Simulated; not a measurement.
Nudged elastic band run: GeH$_{4}$N

Input:

```yaml
crystal:
  periodic: [false, false, false]
  atoms:
    - { symbol: "N", position_ang: [0.197366, -0.905586, 0.130057] }
    - { symbol: Ge, position_ang: [-0.457838, 0.818132, -0.155769] }
    - { symbol: H, position_ang: [0.027289, -1.573433, -0.630997] }
    - { symbol: H, position_ang: [-0.083852, -1.343267, 1.015098] }
    - { symbol: H, position_ang: [0.26723, 1.294067, -1.465616] }
    - { symbol: H, position_ang: [0.091805, 1.646087, 1.061026] }
magnetization:
  spin_polarized: true
  initial_magnetization: 1
basis:
  gaussian: { orbitals: def2-SVP }
hamiltonian:
  xc: pbe
  dispersion: d4
neb:
  order_check: false
  images: 9
  f_tol: 0.05
  max_iterations: 60
  final_atoms:
    - { symbol: "N", position_ang: [0.19790999, -0.90525661, 0.12988675] }
    - { symbol: Ge, position_ang: [-0.45864936, 0.81839511, -0.1558843] }
    - { symbol: H, position_ang: [-0.08377333, -1.34228653, 1.01511789] }
    - { symbol: H, position_ang: [0.02707499, -1.57317214, -0.63083635] }
    - { symbol: H, position_ang: [0.26736098, 1.29317179, -1.46555497] }
    - { symbol: H, position_ang: [0.09207673, 1.64514838, 1.06106998] }
  initial_path:
    images:
      - { positions_ang: [[0.197366, -0.905586, 0.130057], [-0.457838, 0.818132, -0.155769], [0.027289, -1.573433, -0.630997], [-0.083852, -1.343267, 1.015098], [0.26723, 1.294067, -1.465616], [0.091805, 1.646087, 1.061026]] }
      - { positions_ang: [[0.20289498, -0.93128178, 0.09563131], [-0.44264604, 0.81017737, -0.14194358], [0.1209116, -1.4993537, -0.33164193], [-0.18738971, -1.39003481, 0.76237987], [0.19218373, 1.30961153, -1.47427795], [0.15604544, 1.63688139, 1.04365127]] }
      - { positions_ang: [[0.20842396, -0.95697756, 0.06120563], [-0.42745409, 0.80222274, -0.12811816], [0.21453419, -1.4252744, -0.03228685], [-0.29092742, -1.43680262, 0.50966174], [0.11713747, 1.32515606, -1.48293989], [0.22028589, 1.62767579, 1.02627653]] }
      - { positions_ang: [[0.21395293, -0.98267334, 0.02677994], [-0.41226213, 0.79426811, -0.11429274], [0.30815679, -1.3511951, 0.26706822], [-0.39446512, -1.48357043, 0.25694361], [0.0420912, 1.34070058, -1.49160184], [0.28452633, 1.61847018, 1.0089018]] }
      - { positions_ang: [[0.21948191, -1.00836911, -0.00764574], [-0.39707018, 0.78631348, -0.10046732], [0.40177939, -1.2771158, 0.5664233], [-0.49800283, -1.53033824, 0.00422549], [-0.03295506, 1.35624511, -1.50026378], [0.34876678, 1.60926457, 0.99152706]] }
      - { positions_ang: [[0.22501089, -1.03406489, -0.04207143], [-0.38187822, 0.77835885, -0.0866419], [0.49540198, -1.2030365, 0.86577837], [-0.60154054, -1.57710605, -0.24849264], [-0.10800133, 1.37178964, -1.50892573], [0.41300722, 1.60005897, 0.97415233]] }
      - { positions_ang: [[0.21959071, -1.00830324, -0.00767979], [-0.39723245, 0.7863661, -0.10049038], [0.37956692, -1.23088651, 0.89564627], [-0.47581743, -1.57631927, -0.32496138], [-0.03292887, 1.35606607, -1.50025158], [0.34882112, 1.60907685, 0.99153586]] }
      - { positions_ang: [[0.21417053, -0.98254158, 0.02671184], [-0.41258668, 0.79437335, -0.11433886], [0.26373186, -1.25873652, 0.92551418], [-0.35009433, -1.57553249, -0.40143012], [0.04214359, 1.3403425, -1.49157742], [0.28463502, 1.61809473, 1.00891939]] }
      - { positions_ang: [[0.20875035, -0.95677992, 0.06110348], [-0.4279409, 0.8023806, -0.12818734], [0.14789679, -1.28658652, 0.95538208], [-0.22437122, -1.5747457, -0.47789886], [0.11721605, 1.32461893, -1.48290327], [0.22044892, 1.62711261, 1.02630292]] }
      - { positions_ang: [[0.20333017, -0.93101826, 0.09549512], [-0.44329513, 0.81038786, -0.14203582], [0.03206173, -1.31443653, 0.98524998], [-0.09864811, -1.57395892, -0.55436761], [0.19228852, 1.30889536, -1.47422912], [0.15626283, 1.63613049, 1.04368645]] }
      - { positions_ang: [[0.19790999, -0.90525661, 0.12988675], [-0.45864936, 0.81839511, -0.1558843], [-0.08377333, -1.34228653, 1.01511789], [0.02707499, -1.57317214, -0.63083635], [0.26736098, 1.29317179, -1.46555497], [0.09207673, 1.64514838, 1.06106998]] }
```

Launched with:

```bash
$ dft run input.yaml --threads 1 --pin off --max-ram 2048MiB --backend cpu --events-out ev --progress --plain --runs-dir out
```

Output, in part (warnings, iteration lines, the closing report on the highest movable image, with atoms numbered from 0):

```
NEB end point (image 0): max|allowed force component| = 9.333e-3 eV/Å (the criterion of neb.relax_end_points is 1.000e-2)
NEB end point (image 10): max|allowed force component| = 1.818e-3 eV/Å (the criterion of neb.relax_end_points is 1.000e-2)
NEB iter   1: max|band force component| = 2.073e2 eV/Å  barrier→ = 39.0238 eV  barrier← = 39.0238 eV  Δτ_max = 0.2000 Å  (318 SCF iters)
NEB iter   2: max|band force component| = 1.620e2 eV/Å  barrier→ = 26.8143 eV  barrier← = 26.8143 eV  Δτ_max = 0.2000 Å  (281 SCF iters)
NEB iter   3: max|band force component| = 5.221e1 eV/Å  barrier→ = 9.7329 eV  barrier← = 9.7329 eV  Δτ_max = 0.1971 Å  (280 SCF iters)
NEB iter   4: max|band force component| = 2.415e1 eV/Å  barrier→ = 4.4817 eV  barrier← = 4.4817 eV  Δτ_max = 0.1888 Å  (283 SCF iters)
NEB iter   5: max|band force component| = 7.629e0 eV/Å  barrier→ = 1.4124 eV  barrier← = 1.4124 eV  Δτ_max = 0.2000 Å  (283 SCF iters)
NEB iter   6: max|band force component| = 1.929e1 eV/Å  barrier→ = 4.4798 eV  barrier← = 4.4799 eV  Δτ_max = 0.1012 Å  (279 SCF iters)
NEB iter   7: max|band force component| = 1.045e1 eV/Å  barrier→ = 2.0388 eV  barrier← = 2.0388 eV  Δτ_max = 0.2000 Å  (266 SCF iters)
NEB iter   8: max|band force component| = 4.095e0 eV/Å  barrier→ = 0.7207 eV  barrier← = 0.7207 eV  Δτ_max = 0.1990 Å  (268 SCF iters)
NEB iter   9: max|band force component| = 4.116e0 eV/Å  barrier→ = 0.7811 eV  barrier← = 0.7811 eV  Δτ_max = 0.1019 Å  (281 SCF iters)
NEB iter  10: max|band force component| = 1.504e0 eV/Å  barrier→ = 0.3540 eV  barrier← = 0.3540 eV  Δτ_max = 0.1539 Å  (266 SCF iters)
NEB iter  11: max|band force component| = 6.211e-1 eV/Å  barrier→ = 0.3033 eV  barrier← = 0.3033 eV  Δτ_max = 0.0693 Å  (266 SCF iters)
NEB iter  12: max|band force component| = 4.685e-1 eV/Å  barrier→ = 0.3033 eV  barrier← = 0.3033 eV  CI = image 5  Δτ_max = 0.0488 Å  (253 SCF iters)
NEB iter  13: max|band force component| = 2.530e-1 eV/Å  barrier→ = 0.3033 eV  barrier← = 0.3033 eV  CI = image 5  Δτ_max = 0.0172 Å  (247 SCF iters)
NEB iter  14: max|band force component| = 1.182e-1 eV/Å  barrier→ = 0.3033 eV  barrier← = 0.3033 eV  CI = image 5  Δτ_max = 0.0234 Å  (213 SCF iters)
NEB iter  15: max|band force component| = 5.276e-2 eV/Å  barrier→ = 0.3033 eV  barrier← = 0.3033 eV  CI = image 5  Δτ_max = 0.0034 Å  (211 SCF iters)
NEB iter  16: max|band force component| = 1.663e-2 eV/Å  barrier→ = 0.3033 eV  barrier← = 0.3033 eV  CI = image 5  Δτ_max = 0.0000 Å  (446 SCF iters)
Total energy: -58053.32726540 eV, -2133.4204270448 hartree
Atom 0 at    -0.011907    -1.046921    -0.149924 Å, force    -0.000279    -0.001219    -0.000132 eV/Å
Atom 1 at    -0.400067     0.784036    -0.216300 Å, force     0.000230     0.000631    -0.000460 eV/Å
Atom 2 at     0.864057    -1.225771     0.362885 Å, force     0.000478     0.000613     0.000058 eV/Å
Atom 3 at    -0.746612    -1.556144     0.358481 Å, force    -0.000315     0.000026    -0.000024 eV/Å
Atom 4 at     0.315260     1.384353    -1.467646 Å, force    -0.000166    -0.000139     0.000290 eV/Å
Atom 5 at     0.021268     1.596446     1.066302 Å, force     0.000052     0.000088     0.000268 eV/Å
Dipole moment:     0.018651    -0.093302     0.262395 e Å
```

It converged. A vibrational analysis at the climbing image gives one clearly imaginary mode, 346i cm⁻¹: a first-order saddle point.

Final band (atoms are numbered from 1 in the order of the input):

```csv
image,path coordinate (Å),energy (kJ/mol),dihedral H3–N1–Ge2–H5 (°)
0,0.00,0.0,-59
1,0.35,2.6,-36
2,0.70,13.3,1
3,1.06,20.8,41
4,1.41,26.6,66
5,1.76,29.3,88
6,2.11,26.2,105
7,2.46,18.1,120
8,2.80,8.7,136
9,3.15,2.2,154
10,3.50,0.0,173
```

Run time: 5.3 min on 1 CPU thread of a shared host.
